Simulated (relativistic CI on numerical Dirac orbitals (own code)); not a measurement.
## Inner-shell lines of Au⁵⁹⁺

Calculated at this level of theory: Dirac-Coulomb-Breit CI, orbitals from a KLI potential per configuration, QED by a radiative potential, valence Slater integrals scaled by 0.85 (own radial code, finite nucleus).

CI space (outside the closed core 1s2 2s2 3s2 3p6): 2p⁶3d², 2p⁵3d³, 2p⁵3d²4s, 2p⁵3d²4d. Levels of other configurations are missing.

The table holds the strongest lines. The upper levels have an inner-shell vacancy. Auger decay, open to those above the ionisation limit, is not computed, and radiative decays to configurations outside the model are missing too. Absolute energies can be off by a few tenths of a per cent, and at this charge the scaling can make term splittings too narrow, so close lines can change order. LS names give the leading component, which can be well under half, for lower levels too. Brackets number the levels in order of energy.

```
 E (eV)                Upper           Lower   A (s⁻¹)  gA (s⁻¹)
10092.8     2p⁵3d³ ³G°5 [71]  2p⁶3d² ³F4 [7]  6.81e+14  7.49e+15
10103.3     2p⁵3d³ ³F°4 [49]  2p⁶3d² ³F3 [3]  9.26e+14  8.34e+15
10110.9     2p⁵3d³ ¹H°5 [58]  2p⁶3d² ¹G4 [5]  1.22e+15  1.34e+16
10112.9     2p⁵3d³ ³P°2 [76]  2p⁶3d² ¹D2 [8]  1.44e+15  7.18e+15
10117.5     2p⁵3d³ ³D°1 [31]  2p⁶3d² ³F2 [1]  2.88e+15  8.63e+15
10118.7     2p⁵3d³ ³G°3 [32]  2p⁶3d² ³F2 [1]  2.64e+15  1.85e+16
10119.1     2p⁵3d³ ³D°3 [78]  2p⁶3d² ¹D2 [8]  1.27e+15  8.88e+15
10120.9     2p⁵3d³ ³F°2 [33]  2p⁶3d² ³F2 [1]  1.84e+15  9.19e+15
10121.4     2p⁵3d³ ³D°1 [35]  2p⁶3d² ³P0 [2]  2.90e+15  8.69e+15
10122.1     2p⁵3d³ ³F°4 [77]  2p⁶3d² ³F4 [7]  3.05e+15  2.74e+16
10122.5     2p⁵3d³ ¹D°2 [57]  2p⁶3d² ³F3 [3]  1.36e+15  6.82e+15
10122.5     2p⁵3d³ ¹G°4 [64]  2p⁶3d² ¹G4 [5]  3.25e+15  2.93e+16
10126.5     2p⁵3d³ ³D°2 [65]  2p⁶3d² ³P2 [4]  1.65e+15  8.23e+15
10127.3     2p⁵3d³ ³D°2 [59]  2p⁶3d² ³F3 [3]  1.63e+15  8.17e+15
10128.0     2p⁵3d³ ³P°1 [68]  2p⁶3d² ³P1 [6]  2.37e+15  7.12e+15
10129.0     2p⁵3d³ ¹F°3 [67]  2p⁶3d² ¹G4 [5]  3.11e+15  2.18e+16
10129.0     2p⁵3d³ ¹P°1 [80]  2p⁶3d² ¹D2 [8]  2.12e+15  6.35e+15
10129.5     2p⁵3d³ ³F°3 [60]  2p⁶3d² ³F3 [3]  1.87e+15  1.31e+16
10133.9     2p⁵3d³ ³D°3 [79]  2p⁶3d² ³F4 [7]  3.17e+15  2.22e+16
11831.6     2p⁵3d³ ³F°2 [82]  2p⁶3d² ³F2 [1]  1.47e+15  7.36e+15
11835.2    2p⁵3d³ ³H°4 [104]  2p⁶3d² ³F4 [7]  8.04e+14  7.23e+15
11841.5     2p⁵3d³ ³F°4 [92]  2p⁶3d² ¹G4 [5]  2.28e+15  2.05e+16
11842.8     2p⁵3d³ ³F°3 [91]  2p⁶3d² ³P2 [4]  1.43e+15  1.00e+16
11846.1     2p⁵3d³ ³S°1 [93]  2p⁶3d² ³P2 [4]  2.18e+15  6.55e+15
11847.5     2p⁵3d³ ³D°2 [90]  2p⁶3d² ³F3 [3]  2.19e+15  1.10e+16
11848.7    2p⁵3d³ ³G°5 [106]  2p⁶3d² ³F4 [7]  1.89e+15  2.08e+16
11848.8    2p⁵3d³ ³G°4 [107]  2p⁶3d² ³F4 [7]  1.16e+15  1.04e+16
11849.3    2p⁵3d³ ³D°3 [108]  2p⁶3d² ³F4 [7]  1.41e+15  9.88e+15
11850.2     2p⁵3d³ ³D°1 [83]  2p⁶3d² ³F2 [1]  2.45e+15  7.35e+15
11851.3    2p⁵3d³ ³D°3 [111]  2p⁶3d² ¹D2 [8]  1.43e+15  1.00e+16
11852.3     2p⁵3d³ ³P°2 [94]  2p⁶3d² ³P1 [6]  1.24e+15  6.21e+15
11853.0     2p⁵3d³ ³F°3 [91]  2p⁶3d² ³F3 [3]  8.97e+14  6.28e+15
11855.4     2p⁵3d³ ³D°3 [95]  2p⁶3d² ¹G4 [5]  1.55e+15  1.08e+16
12893.2  2p⁵3d²4d ³G°3 [211]  2p⁶3d² ³F2 [1]  9.88e+14  6.92e+15
12904.4  2p⁵3d²4d ¹H°5 [334]  2p⁶3d² ¹G4 [5]  5.75e+14  6.32e+15
```

Timing: the calculation behind this took 0.92 s (wall time) on one thread (processor not recorded).
